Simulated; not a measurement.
The numbers below are computed, except where a source is named.
All-electron atom: Db+ in [Rn] 5f14 7s1 7p3 (not the ground configuration).

Code: a radial shooting solver on a logarithmic mesh with Libxc functionals. Model: scalar-relativistic Kohn-Sham, PBE, spin-polarised, spherical densities, finite nucleus; open shells are filled with parallel spins first (spin-orbit coupling, left out, can overturn this in heavy ions); Fermi nuclear charge, rms radius 5.96 fm (estimated from 0.836 A^(1/3) + 0.57 fm).

Energy parts (hartree):
part                        energy
total                  -39447.3744
kinetic                 49649.3764
electron-nucleus      -102778.6704
Hartree                 14284.6805
exchange-correlation     -602.7608

Orbitals (lengths in bohr, moments of r in powers of bohr):
1s up: occ. 1; eigenvalue (hartree) -5940.388; <r> 0.01105
1s down: occ. 1; eigenvalue (hartree) -5940.386; <r> 0.01105
2s up: occ. 1; eigenvalue (hartree) -1172.922; <r> 0.04635
2s down: occ. 1; eigenvalue (hartree) -1172.921; <r> 0.04635
2p up: occ. 3; eigenvalue (hartree) -919.4862; <r> 0.04520
2p down: occ. 3; eigenvalue (hartree) -919.4852; <r> 0.04520
3s up: occ. 1; eigenvalue (hartree) -308.7673; <r> 0.1202
3s down: occ. 1; eigenvalue (hartree) -308.7665; <r> 0.1202
3p up: occ. 3; eigenvalue (hartree) -240.4001; <r> 0.1279
3p down: occ. 3; eigenvalue (hartree) -240.3993; <r> 0.1279
3d up: occ. 5; eigenvalue (hartree) -192.9730; <r> 0.1173
3d down: occ. 5; eigenvalue (hartree) -192.9723; <r> 0.1173
4s up: occ. 1; eigenvalue (hartree) -85.12905; <r> 0.2572
4s down: occ. 1; eigenvalue (hartree) -85.12789; <r> 0.2572
4p up: occ. 3; eigenvalue (hartree) -62.93333; <r> 0.2835
4p down: occ. 3; eigenvalue (hartree) -62.93207; <r> 0.2835
4d up: occ. 5; eigenvalue (hartree) -44.85605; <r> 0.2927
4d down: occ. 5; eigenvalue (hartree) -44.85469; <r> 0.2927
4f up: occ. 7; eigenvalue (hartree) -27.17910; <r> 0.2805
4f down: occ. 7; eigenvalue (hartree) -27.17782; <r> 0.2805
5s up: occ. 1; eigenvalue (hartree) -20.88452; <r> 0.5155
5s down: occ. 1; eigenvalue (hartree) -20.88234; <r> 0.5155
5p up: occ. 3; eigenvalue (hartree) -13.65683; <r> 0.5895
5p down: occ. 3; eigenvalue (hartree) -13.65478; <r> 0.5895
5d up: occ. 5; eigenvalue (hartree) -7.30864; <r> 0.6748
5d down: occ. 5; eigenvalue (hartree) -7.30580; <r> 0.6747
5f up: occ. 7; eigenvalue (hartree) -1.51088; <r> 0.8930
5f down: occ. 7; eigenvalue (hartree) -1.50498; <r> 0.8910
6s up: occ. 1; eigenvalue (hartree) -3.72966; <r> 1.106
6s down: occ. 1; eigenvalue (hartree) -3.72065; <r> 1.105
6p up: occ. 3; eigenvalue (hartree) -1.98208; <r> 1.388
6p down: occ. 3; eigenvalue (hartree) -1.96834; <r> 1.382
7s up: occ. 1; eigenvalue (hartree) -0.68101; <r> 2.722
7s down: occ. 0; eigenvalue (hartree) -0.60495; <r> 2.619
7p up: occ. 3; eigenvalue (hartree) -0.37896; <r> 3.566

The highest occupied level is 7p up at -10.312 eV. The configuration is held as typed, so some empty levels lie below it. Spin moment in Bohr magnetons: 4. Summed over all electrons, <r^2> = 91.00 bohr^2, which gives a Langevin (diamagnetic) susceptibility term of -72.1 x 10^-6 cm^3/mol. The electron density at the nucleus is 2.137e+07 e/bohr^3 (large components only).

Run on one thread of a shared host, so times are rough (Intel(R) Xeon(R) Platinum 8488C): 0.39 s of CPU time, 0.42 s wall, 16 iterations on 2398 mesh points.
